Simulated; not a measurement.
Harmonic frequencies (cm⁻¹) at PBE0-D4/def2-TZVP from the program: 40, 102, 151, 200, 270, 289, 334, 342, 350, 434, 502, 690, 729, 770, 794, 814, 868, 888, 920, 933, 964, 981, 1581, 2177, 2190, 2216, 3617, 3716, 3869, 3903.

Each molecule was computed in one conformer, which needn't be the lowest.

(1) Which molecule is it?
A. `C=[C](F)[GaH][AlH2]`
B. `CC1C[SiH2]1`
C. `N[SiH](O)[SiH2]O`
D. `N[SiH2][SiH](O)O`

## Answers

(1) C.

Wall times of runs on species here: PBE0-D4/def2-TZVP vibrational analysis (4 runs), 2.3 to 4.3 min each. They ran on 2 to 4 threads of Arm Neoverse V1 or Arm Neoverse V2. Shared hosts; development build.
